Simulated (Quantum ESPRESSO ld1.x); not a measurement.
Input (ld1.x (Quantum ESPRESSO 7.5)):

```
 &input
    atom='Am',
    iswitch=1,
    rel=1,
    lsd=1,
    dft='SLA-VWN',
    config='1s1',
    verbosity='high',
    prefix='ld1',
    max_out_wfc=37,
    file_charge='ld1.rho',
 /
```

Output (excerpt):

```
     Program LD1 v.7.5 starts

     --------------------------- All-electron run ----------------------------

     scalar relativistic calculation

     atomic number is 95.00
     dft =SLA-VWN   lsd =1 sic =0 latt =0  beta=0.20 tr2=1.0E-14
     Exchange-correlation= SLA-VWN
                           (   1   2   0   0   0   0   0)
     mesh =2145 r(mesh) =  99.29777 a.u. xmin = -8.00 dx = 0.00800
     1 Ry =  13.60569312 eV, c = 137.03599908

     n l     nl                  e(Ry)          e(Ha)          e(eV)
     1 0     1S 1( 1.00)  -10427.260209528   -5213.630104764-141870.1025244
     1 0     1S 2( 0.00)  -10341.919765881   -5170.959882941-140708.9866372

     final scf error:  6.2E-15 reached in  11 iterations

     Etot =  -10480.394192 Ry,   -5240.197096 Ha, -142593.027190 eV
     Total magnetization:    1.00 Bohr mag.

     Ekin =   14540.351083 Ry,    7270.175542 Ha,  197831.554742 eV
     Encl =  -25030.269791 Ry,  -12515.134896 Ha, -340554.169568 eV
     Eh   =      74.868032 Ry,      37.434016 Ha,    1018.631467 eV
     Exc  =     -65.343516 Ry,     -32.671758 Ha,    -889.043830 eV
```

Run on one thread of a shared host, so times are rough (Intel(R) Xeon(R) Processor @ 2.60GHz): 0.54 s of CPU time, 0.75 s wall, 11 iterations on 2145 mesh points.
